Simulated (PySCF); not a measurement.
## [Bi(NC)3]2+ at several levels of theory

Computed with PySCF 2.14.0 (density fitting, no spin-orbit coupling) at the geometry relaxed with BP86:

```xyz
7
[Bi(NC)3]2+ (singlet)
Bi    0.0000    0.0000    0.0000
N     2.2739    0.0000    0.0000
C     3.4735    0.0000    0.0000
N    -1.1369    1.9693    0.0000
C    -1.7367    3.0082    0.0000
N    -1.1370   -1.9693    0.0000
C    -1.7368   -3.0081    0.0000
```

```tsv
level	basis	state	HOMO (eV)	gap (eV)	charge on Bi1 (e)	dipole about the centre of mass (D)	largest force component (eV/Å)
BP86	Bi def2-SVP with ECP60, N def2-SVP, C def2-SVP	singlet	-18.00	0.54	1.67	0.00	0.00
```

Charges are Mulliken's, which hang on the basis. The relaxation used the grid (50, 194), these runs (75, 302) or, all-electron (x2c bases, spin-free X2C Hamiltonian), (99, 590).

(1) Order these levels, in the first row's basis, by the HOMO–LUMO gap they give here, smallest first.
A. BLYP
B. PBE0
C. TPSSh
D. revPBE

(2) And their other results?

The relaxed state isn't the lowest spin state tried at its geometry. A frequency check found unstable modes (1, the lowest at -61 cm⁻¹), so the relaxed geometry is probably a saddle point. The gap of the closed shell is small, and it wasn't tested for a lower spin-broken solution at this geometry.

Small gap, closed shell not tested for a spin-broken solution: PBE0, TPSSh, revPBE, BLYP.

## Answers

(1) A (0.52 eV), D (0.56 eV), C (0.92 eV), B (1.39 eV).

(2) 
```tsv
level	state	HOMO (eV)	gap (eV)	charge on Bi1 (e)	dipole about the centre of mass (D)	largest force component (eV/Å)
PBE0	singlet	-18.85	1.39	1.81	0.00	1.12
TPSSh	singlet	-18.39	0.92	1.78	0.01	0.66
revPBE	singlet	-17.83	0.56	1.70	0.00	0.17
BLYP	singlet	-17.76	0.52	1.63	0.00	0.23
```

Timing: 5 timed runs behind this (inputs of 7 atoms) needed 11 to 75 s of wall time each (median 60 s), on 2 threads of Intel Xeon at 2.7 GHz. The hosts were shared with other jobs.
